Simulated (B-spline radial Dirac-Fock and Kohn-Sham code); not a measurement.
Method: a relativistic independent-particle model: LDA orbitals of the hole state, radiative multipoles to third order, Auger rates from the Coulomb interaction with a continuum orbital, Dirac-Fock energies. Computed with a radial finite-basis atomic code. Free neutral atoms.

Question: Order these holes by fluorescence yield, smallest first.
A. In M4 (3d3/2)
B. Rn L3 (2p3/2)
C. Db L2 (2p1/2)
D. La M5 (3d5/2)
E. Eu M5 (3d5/2)

Answer: A (0.000286), D (0.000496), E (0.00592), B (0.379), C (0.589).
